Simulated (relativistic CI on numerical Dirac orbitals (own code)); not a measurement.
**Og L: computed level list**

These numbers are calculated, not measured: Dirac-Coulomb-Breit CI, KLI orbitals optimised for each configuration, model QED, unscaled Slater integrals (own radial code, finite nucleus).

Configurations in the expansion (outside the closed core [Kr] 4d10 4f14): 5s²5p⁶5d, 5s²5p⁶5f, 5s²5p⁵5d², 5s²5p⁶5g, 5s²5p⁶6s, 5s²5p⁵5d5f, 5s5p⁶5d², 5s²5p⁵5d5g, 5s²5p⁶6p, 5s5p⁶5d5f, 5s²5p⁵5d6s, 5s²5p⁶6d, 5s5p⁶5d5g, 5s²5p⁶6f, 5s²5p⁵5d6p, 5s²5p⁶7s, 5s²5p⁶6g, 5s²5p⁶7p, 5s5p⁶5f6s, 5s²5p⁵5d6d, 5p⁶5d³, 5p⁵5d⁴, 5p⁵5d³5f, 5p⁶5d5f², 5p⁶5f³, 5p⁵5d²5f², 5p⁶5f²5g, 5p⁶5f²6s, 5p⁵5d5f³, 5s5p⁶5f², 5s5p⁵5f³. Double excitations out of closed p, d and f shells are left out; levels of such configurations are missing from the list, as are those of other unlisted configurations, and high levels can miss mixing partners. These lack a partner that the ground configuration has and come out too high: 5s²5p⁵5d5g, 5s²5p⁵5d6s, 5s²5p⁵5d6p, 5s²5p⁵5d6d, 5s²5p⁶6p.

The lowest level is 5s²5p⁶5d ²D3/2, with 100 % of that term; Hund's rules for 5s²5p⁶5d give ²D with J = 3/2, in agreement.

```csv
No.,Configuration,Term,J,E (Ry),%,Next component (%),Landé g,jj configuration (%)
1,5s²5p⁶5d,²D,3/2,0.0000,100,,0.793,5d3/2 (100)
2,5s²5p⁶5d,²D,5/2,4.2362,100,,1.195,5d5/2 (100)
3,5s²5p⁵5d²,⁴D°,3/2,13.5463,35,26 ⁴F°,0.953,5p3/2^3 5d3/2^2 (99)
4,5s²5p⁵5d²,⁴D°,1/2,13.7032,78,19 ²P°,0.176,5p3/2^3 5d3/2^2 (97)
5,5s²5p⁵5d²,⁴F°,5/2,13.8319,32,24 ²D°,1.007,5p3/2^3 5d3/2^2 (99)
6,5s²5p⁵5d²,²G°,7/2,13.9102,35,28 ²F°,1.022,5p3/2^3 5d3/2^2 (100)
7,5s²5p⁵5d²,²P°,3/2,14.5066,35,19 ⁴P°,1.321,5p3/2^3 5d3/2^2 (99)
8,5s²5p⁵5d²,⁴D°,5/2,17.5590,47,22 ⁴P°,1.284,5p3/2^3 5d3/2 5d5/2 (100)
9,5s²5p⁵5d²,⁴G°,9/2,17.7889,69,20 ²G°,1.170,5p3/2^3 5d3/2 5d5/2 (100)
10,5s²5p⁵5d²,⁴F°,7/2,17.8572,42,32 ⁴D°,1.248,5p3/2^3 5d3/2 5d5/2 (99)
11,5s²5p⁵5d²,⁴D°,3/2,18.0095,46,34 ²D°,1.100,5p3/2^3 5d3/2 5d5/2 (98)
12,5s²5p⁵5d²,⁴P°,5/2,18.0276,36,35 ²F°,1.198,5p3/2^3 5d3/2 5d5/2 (99)
13,5s²5p⁵5d²,²H°,11/2,18.1062,74,26 ⁴G°,1.132,5p3/2^3 5d3/2 5d5/2 (99)
14,5s²5p⁵5d²,²G°,7/2,18.1547,45,31 ²F°,1.069,5p3/2^3 5d3/2 5d5/2 (100)
15,5s²5p⁵5d²,²S°,1/2,18.2950,36,29 ⁴P°,1.622,5p3/2^3 5d3/2 5d5/2 (100)
16,5s²5p⁵5d²,²G°,7/2,18.4861,33,32 ²F°,1.130,5p3/2^3 5d3/2 5d5/2 (99)
17,5s²5p⁵5d²,⁴D°,5/2,18.5115,46,41 ²D°,1.243,5p3/2^3 5d3/2 5d5/2 (100)
18,5s²5p⁵5d²,⁴S°,3/2,18.6071,38,29 ²D°,1.464,5p3/2^3 5d3/2 5d5/2 (99)
19,5s²5p⁵5d²,²G°,9/2,18.6722,65,20 ²H°,1.095,5p3/2^3 5d3/2 5d5/2 (100)
20,5s²5p⁵5d²,²F°,5/2,19.2823,68,18 5s²5p⁶5f ²F°,0.879,5p3/2^3 5d3/2 5d5/2 (80)
21,5s²5p⁵5d²,²D°,3/2,19.6949,47,24 ⁴F°,0.868,5p3/2^3 5d3/2 5d5/2 (98)
22,5s²5p⁵5d²,²P°,1/2,20.0569,76,19 ⁴D°,0.638,5p3/2^3 5d3/2 5d5/2 (96)
23,5s²5p⁵5d²,⁴G°,11/2,21.9946,74,26 ²H°,1.221,5p3/2^3 5d5/2^2 (99)
24,5s²5p⁵5d²,²F°,7/2,22.0559,36,29 5s²5p⁶5f ²F°,1.204,5p3/2^3 5d5/2^2 (70)
25,5s²5p⁵5d²,²D°,5/2,22.1910,54,18 ⁴P°,1.210,5p3/2^3 5d5/2^2 (100)
26,5s²5p⁵5d²,⁴F°,9/2,22.3378,51,42 ²G°,1.206,5p3/2^3 5d5/2^2 (100)
27,5s²5p⁶5f,²F°,5/2,22.5803,79,13 5s²5p⁵5d² ²F°,0.877,5f5/2 (79)
28,5s²5p⁵5d²,²P°,1/2,22.6182,59,27 ²S°,1.106,5p3/2^3 5d5/2^2 (100)
29,5s²5p⁵5d²,²F°,7/2,22.8390,39,30 ⁴D°,1.206,5p3/2^3 5d5/2^2 (79)
30,5s²5p⁵5d²,²P°,3/2,23.2953,56,22 ²D°,1.286,5p3/2^3 5d5/2^2 (100)
31,5s²5p⁶5f,²F°,7/2,24.1214,49,24 5s²5p⁵5d² ²F°,1.139,5f7/2 (49)
32,5s²5p⁵5d²,²P°,3/2,24.1224,57,17 ²D°,1.280,5p3/2^3 5d5/2^2 (97)
33,5s²5p⁵5d²,²D°,5/2,24.3487,56,15 ²F°,1.155,5p3/2^3 5d5/2^2 (95)
34,5s²5p⁶6s,²S,1/2,29.9756,100,,1.996,6s (100)
35,5s²5p⁵5d5f,⁴G,5/2,34.6025,86,11 ²F,0.617,5p3/2^3 5d3/2 5f5/2 (99)
36,5s²5p⁶6p,²P°,1/2,34.7557,99,,0.660,6p1/2 (99)
37,5s²5p⁵5d5f,²I,11/2,35.1636,47,33 ⁴I,0.969,5p3/2^3 5d3/2 5f5/2 (100)
38,5s²5p⁵5d5f,⁴G,7/2,35.1640,40,34 ⁴H,0.878,5p3/2^3 5d3/2 5f5/2 (94)
39,5s²5p⁵5d5f,⁴H,9/2,35.3915,32,30 ²H,0.920,5p3/2^3 5d3/2 5f5/2 (100)
40,5s²5p⁵5d5f,⁴F,3/2,35.4134,31,25 ²D,0.894,5p3/2^3 5d3/2 5f5/2 (99)
41,5s²5p⁵5d5f,⁴D,1/2,35.4319,65,31 ²P,0.288,5p3/2^3 5d3/2 5f5/2 (98)
42,5s²5p⁵5d5f,²D,5/2,35.4965,30,28 ⁴F,1.031,5p3/2^3 5d3/2 5f5/2 (96)
43,5s²5p⁵5d5f,²F,7/2,35.6606,32,27 ²G,1.035,5p3/2^3 5d3/2 5f5/2 (99)
44,5s²5p⁵5d5f,⁴F,3/2,35.9374,72,13 ²D,0.567,5p3/2^3 5d3/2 5f5/2 (91)
45,5s²5p⁵5d5f,⁴F,5/2,36.0149,35,24 ⁴G,0.937,5p3/2^3 5d3/2 5f5/2 (92)
46,5s²5p⁵5d5f,⁴P,1/2,36.2854,48,25 ²S,1.888,5p3/2^3 5d3/2 5f5/2 (91)
47,5s²5p⁵5d5f,²H,9/2,36.2938,36,29 ⁴H,1.003,5p3/2^3 5d3/2 5f5/2 (94)
48,5s²5p⁵5d5f,⁴G,7/2,36.3412,34,20 ²G,0.993,5p3/2^3 5d3/2 5f5/2 (87)
49,5s²5p⁵5d5f,²G,7/2,36.5250,28,25 ⁴D,1.125,5p3/2^3 5d3/2 5f7/2 (88)
50,5s²5p⁵5d5f,²D,5/2,36.6020,32,19 ⁴F,1.124,5p3/2^3 5d3/2 5f5/2 (97)
51,5s²5p⁵5d5f,²P,3/2,36.6190,28,25 ⁴D,1.248,5p3/2^3 5d3/2 5f5/2 (91)
52,5s²5p⁵5d5f,²H,11/2,36.7067,39,30 ⁴G,1.143,5p3/2^3 5d3/2 5f7/2 (98)
53,5s²5p⁵5d5f,⁴F,9/2,36.7594,37,32 ⁴G,1.188,5p3/2^3 5d3/2 5f7/2 (91)
54,5s²5p⁵5d5f,⁴I,13/2,36.8356,53,36 ²I,1.105,5p3/2^3 5d3/2 5f7/2 (92)
55,5s²5p⁵5d5f,⁴D,7/2,36.9438,33,20 ²F,1.189,5p3/2^3 5d3/2 5f7/2 (96)
56,5s²5p⁵5d5f,²F,5/2,36.9852,39,24 ⁴D,1.085,5p3/2^3 5d3/2 5f7/2 (90)
57,5s²5p⁵5d5f,²H,9/2,37.0284,36,29 ²G,1.041,5p3/2^3 5d3/2 5f7/2 (95)
58,5s²5p⁵5d5f,⁴G,9/2,37.2139,32,28 ²G,1.125,5p3/2^3 5d3/2 5f7/2 (95)
59,5s²5p⁵5d5f,²P,3/2,37.3260,30,23 ²D,1.316,5p3/2^3 5d3/2 5f7/2 (97)
60,5s²5p⁵5d5f,⁴H,11/2,37.3559,40,24 ²H,1.072,5p3/2^3 5d3/2 5f7/2 (92)
61,5s²5p⁵5d5f,⁴D,7/2,37.3801,30,23 ²G,1.170,5p3/2^3 5d3/2 5f7/2 (97)
62,5s²5p⁵5d5f,²F,5/2,37.4613,57,20 ²D,0.935,5p3/2^3 5d3/2 5f7/2 (93)
63,5s²5p⁵5d5f,²G,7/2,37.5385,49,13 ⁴H,0.955,5p3/2^3 5d3/2 5f7/2 (90)
64,5s²5p⁵5d5f,⁴P,5/2,37.5696,33,29 ²D,1.294,5p3/2^3 5d3/2 5f7/2 (98)
65,5s²5p⁵5d5f,²D,3/2,37.7407,52,23 ²P,0.933,5p3/2^3 5d3/2 5f7/2 (85)
66,5s²5p⁵5d5f,²P,1/2,37.8560,51,26 ²S,1.043,5p3/2^3 5d3/2 5f7/2 (90)
67,5s²5p⁶5g,²G,7/2,39.6412,30,21 5s²5p⁵5d5f ⁴F,1.020,5p3/2^3 5d5/2 5f5/2 (67)
68,5s²5p⁵5d5f,⁴F,5/2,39.6543,31,30 ⁴D,1.189,5p3/2^3 5d5/2 5f5/2 (97)
69,5s²5p⁵5d5f,⁴P,3/2,39.6835,43,22 ⁴D,1.501,5p3/2^3 5d5/2 5f5/2 (98)
70,5s²5p⁵5d5f,⁴G,9/2,39.8566,37,18 ²G,1.143,5p3/2^3 5d5/2 5f5/2 (83)
```

Energies count from the lowest computed level; ° marks odd parity. Filled j subshells are mostly left out of the jj labels.

The mean weight of the leading LS term, summed over parents, in these 70 levels is 49 %, and that of the leading jj configuration (from the same eigenvectors) 94 %, so jj coupling describes them better and the LS labels are nominal.

At this charge energies of transitions that change n are usually good to better than 1 %, and those within a shell (Δn = 0) to a few per cent.

LS names give the leading component of a level, which can be under half, so a name can repeat, a term be missing and a line seem to break the LS rules.

The run behind this took 15 s (wall time) on one thread of Arm Neoverse V1. The host was shared with other jobs, which can slow a run.
